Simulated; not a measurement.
The numbers below are computed, except where a source is named.
Kinetic energies: the exact non-interacting value of the Kohn-Sham orbitals and orbital-free approximations, as 100 (|E| - |E exact|)/|E exact|, negative where the magnitude is too small. Species: K [Ar] 4s1; Ra+ [Rn] 7s1. Code: a radial shooting solver on a logarithmic mesh with Libxc functionals. Model: non-relativistic Kohn-Sham, PBE, spin-polarised, spherical densities, point nucleus. Every spin shell is full or empty, so the densities are truly spherical. Functionals are evaluated on that one density, not self-consistently.

functional             K      Ra+
exact (hartree)  599.071  23093.1
Thomas-Fermi       -6.99    -4.46
von Weizsacker    -42.49   -65.72
TF + vW/9          -0.60    -0.65
revAPBEK           +0.57    +0.19
Pearson            -1.40    -0.79
LKT               +28.51   +15.36
DePristo-Kress     +0.06    -0.18
Ernzerhof          -0.05    -0.45

Run times: of two timed runs behind this, the shorter needed 0.22 s of wall time and the longer 0.46 s, on one thread (processor not recorded).
